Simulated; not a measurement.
All-electron atom: Cd+ in [Ar] 3d10 4s2 4p5 4d10 5s1 6s1 (not the ground configuration). Calculated with a radial shooting solver on a logarithmic mesh with Libxc functionals: Dirac Kohn-Sham, LDA (Slater exchange, Perdew-Wang correlation), spin-unpolarised, spherical densities, finite nucleus; open shells fill j = l - 1/2 first; Fermi nuclear charge, rms radius 4.6087 fm.

Unscreened Slater integrals over Kohn-Sham orbitals (hartree). Large and small components are both included.

integral,value
"F0(6s1/2,6s1/2)",0.15275
"F0(6s1/2,5s1/2)",0.19044
"G0(6s1/2,5s1/2)",0.010771
"F0(6s1/2,4d5/2)",0.20208
"G2(6s1/2,4d5/2)",0.0085893
"F0(6s1/2,4d3/2)",0.20222
"G2(6s1/2,4d3/2)",0.0084170
"F0(5s1/2,5s1/2)",0.37509
"F0(5s1/2,4d5/2)",0.45631
"G2(5s1/2,4d5/2)",0.071451
"F0(5s1/2,4d3/2)",0.45719
"G2(5s1/2,4d3/2)",0.069208
"F0(4d5/2,4d5/2)",0.74814
"F2(4d5/2,4d5/2)",0.37254
"F4(4d5/2,4d5/2)",0.24394
"F0(4d5/2,4d3/2)",0.75274
"F2(4d5/2,4d3/2)",0.37482
"G2(4d5/2,4d3/2)",0.37459
"G4(4d5/2,4d3/2)",0.24535
"F0(4d3/2,4d3/2)",0.75743
"F2(4d3/2,4d3/2)",0.37723

The run behind this needed 0.12 s of wall time on one thread (processor not recorded).
